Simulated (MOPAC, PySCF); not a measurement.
[Ag(NH3)(CN)], neutral singlet in the gas phase. 

Cartesian coordinates (Å):
```xyz
7

Ag     0.0054    -0.0138    -0.0018
N      0.7873    -2.0093    -0.2614
H      1.5407    -2.0410    -0.9514
H      0.0709    -2.6654    -0.5790
H      1.1689    -2.3895     0.6072
C     -0.7152     1.8251     0.2375
N     -1.1389     2.9064     0.3781
```
Charge 0, spin multiplicity 1.

All levels are single points at this geometry (r2SCAN-D4/def2-SVP); Pople sets use spherical d functions. Orbital energies aren't observables, and empty levels follow the basis.

TPSSh-D3(BJ)/def2-TZVP in PySCF gives HOMO (eV) = -6.67.

Estimate the HOMO (eV) from each of these levels: B3LYP-D3(BJ)/def2-TZVP in PySCF; PBE-D3(BJ)/def2-TZVP in PySCF; B3LYP/6-311+G** (LANL2DZ on Ag) in PySCF; B3LYP/6-31G* (LANL2DZ on Ag) in PySCF; B3LYP/LANL2DZ in PySCF; BP86/6-31G* (LANL2DZ on Ag) in PySCF; M06-2X/6-31G* (LANL2DZ on Ag) in PySCF; PBE/6-31G* (LANL2DZ on Ag) in PySCF; SVWN5/6-31G* (LANL2DZ on Ag) in PySCF; HF/6-31G* (LANL2DZ on Ag) in PySCF; PM6 in MOPAC; PM7 in MOPAC.


| level | HOMO (eV) |
|---|---|
| B3LYP-D3(BJ)/def2-TZVP in PySCF | -7.32 |
| PBE-D3(BJ)/def2-TZVP in PySCF | -6.17 |
| B3LYP/6-311+G** (LANL2DZ on Ag) in PySCF | -7.37 |
| B3LYP/6-31G* (LANL2DZ on Ag) in PySCF | -7.07 |
| B3LYP/LANL2DZ in PySCF | -7.10 |
| BP86/6-31G* (LANL2DZ on Ag) in PySCF | -6.06 |
| M06-2X/6-31G* (LANL2DZ on Ag) in PySCF | -8.54 |
| PBE/6-31G* (LANL2DZ on Ag) in PySCF | -5.91 |
| SVWN5/6-31G* (LANL2DZ on Ag) in PySCF | -6.16 |
| HF/6-31G* (LANL2DZ on Ag) in PySCF | -10.30 |
| PM6 in MOPAC | -8.29 |
| PM7 in MOPAC | -9.93 |
